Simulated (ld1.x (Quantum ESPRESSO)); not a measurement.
**Pseudopotential generation for Po (Z = 84): TM, PBE, non-relativistic.**

ld1.x (Quantum ESPRESSO) 7.5 was run on this input:

```
&input
   title='Po', zed=84., rel=0, dft='PBE', iswitch=3,
   config='[Xe] 4f14 5d10 6s2 6p3 6d-2',
   nld=3, rlderiv=2.25, eminld=-4.0, emaxld=5.0, deld=0.02
 /
 &inputp
   pseudotype=2, tm=.true., lloc=0,
   nlcc=.true., rcore=1.20,
   file_pseudopw='Po.UPF', file_wfcaegen='ae.wfc', file_wfcncgen='nc.wfc', file_beta='beta', file_chi='chi'
 /
3
6P  2  1   3.00   0.00  2.05  2.05  0.0
6D  3  2  -2.00  -0.10  1.70  1.70  0.0
6S  1  0   2.00   0.00  1.85  1.85  0.0
 &test
   configts(1)='6s2 6p3'
 /
```

Command:

```bash
ld1.x < Po.in > Po.out
```

Output (shortened: banner, matrices, multipoles, cross overlaps and the repeated all-electron block are left out):

```
Program LD1 v.7.5
     --------------------------- All-electron run ----------------------------

     Po

     atomic number is 84.00
     dft =PBE   lsd =0 sic =0 latt =0  beta=0.20 tr2=1.0E-14
     Exchange-correlation= PBE
                           (   1   4   3   4   0   0   0)
     mesh =1283 r(mesh) =  98.90732 a.u. xmin = -7.00 dx = 0.01250
     1 Ry =  13.60569312 eV

     n l     nl                  e(Ry)          e(Ha)          e(eV)
     1 0     1S 1( 2.00)     -6106.6145     -3053.3073    -83084.7233
     2 0     2S 1( 2.00)     -1035.6987      -517.8493    -14091.3981
     2 1     2P 1( 6.00)      -998.3953      -499.1977    -13583.8604
     3 0     3S 1( 2.00)      -250.3041      -125.1521     -3405.5614
     3 1     3P 1( 6.00)      -232.4531      -116.2265     -3162.6852
     4 0     4S 1( 2.00)       -57.5572       -28.7786      -783.1060
     4 1     4P 1( 6.00)       -49.6356       -24.8178      -675.3263
     3 2     3D 1(10.00)      -199.1303       -99.5651     -2709.3055
     5 0     5S 1( 2.00)       -10.6766        -5.3383      -145.2630
     5 1     5P 1( 6.00)        -7.9281        -3.9640      -107.8668
     4 2     4D 1(10.00)       -34.9777       -17.4889      -475.8965
     4 3     4F 1(14.00)       -15.0079        -7.5040      -204.1933
     5 2     5D 1(10.00)        -3.3827        -1.6913       -46.0236
     6 0     6S 1( 2.00)        -1.5362        -0.7681       -20.9010
     6 1     6P 1( 3.00)        -0.9540        -0.4770       -12.9803

     final scf error:  7.3E-15 reached in  34 iterations

     Etot =  -41359.791826 Ry,  -20679.895913 Ha, -562728.635216 eV

     Ekin =   41350.472802 Ry,   20675.236401 Ha,  562601.843435 eV
     Encl =  -98308.147473 Ry,  -49154.073736 Ha,-1337550.486001 eV
     Eh   =   16351.237053 Ry,    8175.618526 Ha,  222469.913522 eV
     Exc  =    -753.354208 Ry,    -376.677104 Ha,  -10249.906171 eV

     normalization and overlap integrals

     s(1S/1S) =  1.000000  <r> =   0.0180  <r2> =    0.0004  r(max) =   0.0119
     s(2S/2S) =  1.000000  <r> =   0.0757  <r2> =    0.0067  r(max) =   0.0652
     s(2P/2P) =  1.000000  <r> =   0.0639  <r2> =    0.0049  r(max) =   0.0501
     s(3S/3S) =  1.000000  <r> =   0.1899  <r2> =    0.0411  r(max) =   0.1771
     s(3P/3P) =  1.000000  <r> =   0.1806  <r2> =    0.0377  r(max) =   0.1664
     s(4S/4S) =  1.000000  <r> =   0.4131  <r2> =    0.1920  r(max) =   0.3893
     s(4P/4P) =  1.000000  <r> =   0.4149  <r2> =    0.1951  r(max) =   0.3893
     s(3D/3D) =  1.000000  <r> =   0.1572  <r2> =    0.0288  r(max) =   0.1296
     s(5S/5S) =  1.000000  <r> =   0.9023  <r2> =    0.9104  r(max) =   0.8346
     s(5P/5P) =  1.000000  <r> =   0.9605  <r2> =    1.0374  r(max) =   0.8774
     s(4D/4D) =  1.000000  <r> =   0.4171  <r2> =    0.2002  r(max) =   0.3797
     s(4F/4F) =  1.000000  <r> =   0.4203  <r2> =    0.2093  r(max) =   0.3309
     s(5D/5D) =  1.000000  <r> =   1.1538  <r2> =    1.5280  r(max) =   0.9942
     s(6S/6S) =  1.000000  <r> =   2.2623  <r2> =    5.7437  r(max) =   2.0021
     s(6P/6P) =  1.000000  <r> =   2.6871  <r2> =    8.1687  r(max) =   2.3261

     ------------------------ End of All-electron run ------------------------

     --------------------- Generating NC pseudopotential ---------------------

      Generating local pot.: lloc=0, matching radius rcloc =   1.8500

      Computing core charge for nlcc:

       r > 1.21 : true rho core
       r < 1.21 : rho core = a sin(br)/r    a=  22.65  b=   2.10

      Integrated core pseudo-charge :  19.14

      Wfc   6P  rcut= 2.053  Using Troullier-Martins method

      Wfc   6D  rcut= 1.681  Using Troullier-Martins method

     ------------------- End of pseudopotential generation -------------------

     Computing logarithmic derivative in   2.25456
     Computing logarithmic derivative in   2.25456
     Computing the partial wave expansion
       no projector for channel:   0
     R is outside the sphere for l=    1 j= 0.00
     R is outside the sphere for l=    2 j= 0.00

     ---------------------- Testing the pseudopotential ----------------------

     Po

     atomic number is 84.00   valence charge is  6.00
     dft =PBE   lsd =0 sic =0 latt =0  beta=0.20 tr2=1.0E-14
     mesh =1283 r(mesh) =  98.90732 xmin = -7.00 dx = 0.01250

     n l     nl             e AE (Ry)        e PS (Ry)    De AE-PS (Ry)
     1 0     6S   1( 2.00)       -1.53619       -1.53619       -0.00000
     2 1     6P   1( 3.00)       -0.95404       -0.95404       -0.00000

     eps = 8.4E-15  iter =  9

     Etot =  -41359.791826 Ry,  -20679.895913 Ha, -562728.635216 eV
     Etotps =   -48.535838 Ry,     -24.267919 Ha,    -660.363720 eV

     Ekin =       3.572310 Ry,       1.786155 Ha,      48.603747 eV
     Encl =     -23.430048 Ry,     -11.715024 Ha,    -318.782040 eV
     Ehrt =       8.922778 Ry,       4.461389 Ha,     121.400582 eV
     Ecxc =     -37.842294 Ry,     -18.921147 Ha,    -514.870645 eV
     (Ecc =     -34.212780 Ry,     -17.106390 Ha,    -465.488590 eV)
     Epseu=       0.241416 Ry,       0.120708 Ha,       3.284635 eV

     ---------------------- End of pseudopotential test ----------------------
```

Note: ghost state, extra bound levels that the all-electron valence spectrum of the same l lacks: d at -40.9 eV. A true bound ghost makes a file unfit for plane-wave use.

Generation and configuration tests took about 0.96 s on one core of a shared server CPU.
